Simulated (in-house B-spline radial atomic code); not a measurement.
The outermost shell (largest non-relativistic mean radius) with and without relativity; Dirac values are averaged over j. Computed with an all-electron radial atomic-structure program (B-spline basis): non-relativistic Hartree-Fock and Dirac-Hartree-Fock, averages of the configuration (point nuclei without relativity, finite nuclei with it).

For ions that NIST doesn't list, the configuration is carried over from the isoelectronic series.

| ion | configuration | outermost shell | radius non-relativistic (bohr) | radius Dirac (bohr) | radius change (%) | level non-relativistic (eV) | level Dirac (eV) | spin-orbit splitting (eV) |
| --- | --- | --- | --- | --- | --- | --- | --- | --- |
| P3+ | [Ne] 3s2 | 3s | 1.6962 | 1.6919 | -0.24786 | -49.883 | -50.003 | - |
| Ga3+ | [Ar] 3d10 | 3d | 0.77384 | 0.77692 | 0.39824 | -65.530 | -65.041 | 0.5344 |
| Rb3+ | [Ar] 3d10 4s2 4p4 | 4p | 1.5908 | 1.5824 | -0.52878 | -52.944 | -53.098 | 1.099 |
| Fr3+ | [Xe] 4f14 5d10 6s2 6p4 | 6p | 2.1525 | 2.076 | -3.556 | -40.731 | -41.898 | 5.8209 |
| Cm3+ | [Rn] 5f7 | 6p | 1.7545 | 1.6438 | -6.3099 | -52.406 | -56.867 | 13.369 |
| Bk3+ | [Rn] 5f8 | 6p | 1.7298 | 1.6153 | -6.6209 | -53.171 | -58.023 | 14.295 |
| Fm3+ | [Rn] 5f11 | 6p | 1.6634 | 1.5381 | -7.5358 | -55.287 | -61.36 | 17.335 |
| Db3+ | [Rn] 5f14 6d2 | 6d | 2.0028 | 2.0719 | 3.4544 | -33.825 | -31.835 | 1.1928 |
| Mc3+ | [Rn] 5f14 6d10 7s2 | 7s | 2.5488 | 1.974 | -22.551 | -34.302 | -47.188 | - |

Time and hardware: 18 timed runs behind this took 0.03 to 2.4 s of wall time each (median 0.51 s), on one thread (processor not recorded).
